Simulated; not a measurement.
Cf XXIV, configuration [Xe] 4f14 5d6 6d1 (not the ground configuration). Method: Dirac Kohn-Sham, PBE, spin-unpolarised, spherical densities, point nucleus; open shells fill j = l - 1/2 first; computed with a radial shooting solver on a logarithmic mesh with Libxc functionals.

Normalised radial functions P(r) = r R(r) (large component), r in bohr:

r           5d5/2
0.002114   0.0002
0.002442   0.0003
0.002797   0.0004
0.00323    0.0007
0.003731   0.0010
0.004274   0.0015
0.004936   0.0022
0.005701   0.0032
0.006531   0.0047
0.007543   0.0069
0.008711   0.0101
0.009981   0.0144
0.01153    0.0208
0.01331    0.0300
0.01525    0.0419
0.01761    0.0591
0.02034    0.0824
0.0233     0.1114
0.02691    0.1511
0.03108    0.2013
0.03561    0.2587
0.04113    0.3295
0.0475     0.4076
0.05485    0.4866
0.06284    0.5528
0.07258    0.6004
0.08382    0.6071
0.09603    0.5589
0.1109     0.4355
0.1281     0.2327
0.1467    -0.0214
0.1695    -0.3247
0.1957    -0.6091
0.2242    -0.7977
0.259     -0.8485
0.2991    -0.7032
0.3426    -0.3850
0.3957     0.0944
0.457      0.6245
0.5236     1.0643
0.6046     1.3627
0.6983     1.4303
0.8        1.2906
0.9239     0.9984
1.067      0.6618
1.232      0.3716
1.412      0.1819
1.63       0.0698
1.883      0.0212
2.157      0.0054
2.491      0.0009
2.877      0.0001
3.297      0.0000
3.807      0.0000

5d5/2: eigenvalue -624.06 eV, 2 radial nodes at r = 0.145, 0.385 bohr, <r> = 0.702 bohr, 90 % of the charge inside 0.996 bohr.

Run time: the run behind this needed 0.2 s of wall time on one thread (processor not recorded).
